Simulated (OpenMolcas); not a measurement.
# At⁵⁺: effect of the IPEA shift

```yaml
Program: OpenMolcas 26.06
Basis: ANO-RCC-VTZP [8s7p5d3f2g]
Scalar_Hamiltonian: DKH2, point nucleus
Active_space: 2 electrons in 8 orbitals (6s 6p 7s 7p)
State_averaging: 2S+1 = 3 even, 3 roots; 2S+1 = 1 even, 7 roots; 2S+1 = 3 odd, 3 roots; 2S+1 = 1 odd, 3 roots
Spin-orbit_coupling: state interaction with AMFI integrals over the reference wave functions, term energies averaged over their components
```

Methods on the same reference wave functions:
A. CASSCF
B. MS-CASPT2, IPEA 0 Eh, imaginary shift 0.1 Eh (closed shells correlated: 5d)
C. MS-CASPT2, IPEA 0.25 Eh, imaginary shift 0.1 Eh (closed shells correlated: 5d)

Energies in cm-1 above 6s2 1S0.

| Level | A | B | C |
| --- | --- | --- | --- |
| 6s2 1S0 | 0.0 | 0.0 | 0.0 |
| 6s 6p 3P* 0 | 90108 | 96120 | 96240 |
| 6s 6p 3P* 1 | 97903 | 102410 | 102580 |
| 6s 6p 3P* 2 | 126650 | 132660 | 132780 |
| 6s 6p 1P* 1 | 159947 | 151260 | 151760 |
| 6p2 3P0 | 224543 | 225960 | 226360 |
| 6p2 3P1 | 247182 | 249770 | 250180 |

Between B and C the level of the table that moves most is 6s 6p 1P* 1, by 500 cm-1 (lowest in B, highest in C). Moves below CASPT2's spread within the term are not significant.

The lowest spin-free term lies below A's lowest term by 0.403 hartree in B, 0.401 hartree in C.

Over all roots computed the reference weight is 0.85 to 0.95 in B, 0.87 to 0.95 in C; the roots of lowest weight are the least certain, and an intruder state may touch them. Active for correlation alone: 7p 7s; no level in the range computed is led by a configuration that fills them, so any true level of that kind is missing. The ¹D term of p² mixes with s d, which this space lacks. Spin-orbit splittings of 6p shells tend to come out small when the coupling is added on scalar orbitals. Levels of configurations outside the active space are missing. The table leaves out levels that lie high or whose names do not pair safely across all columns.

* marks odd parity.

Cost: 3 timed runs behind this took 8 to 30 s of wall time each, on one thread (processor not recorded).
